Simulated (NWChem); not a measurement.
|  | SMILES | formula | geometry optimised at |
|---|---|---|---|
| A | F[Te]OC | CH3FOTe | PBE0/def2-SVP |
| B | [Zr]([Cl])([Cl])=[O] | ZrOCl2 | PBE0/def2-SVP |
| C | C[Te]Cl | CH3ClTe | PBE0/def2-SVP |
| D | [Be]([Cl])[F] | BeClF | B3LYP/6-31G* (spherical d) |

### Question
Rank by dipole moment, lowest first, as NWChem gives it at TPSS/def2-SVP; def2 core potentials past Kr. Flexible species stand in one conformer each, which need not be the lowest.

### Answer
D (0.10 D), A (2.26 D), C (2.55 D), B (2.92 D)
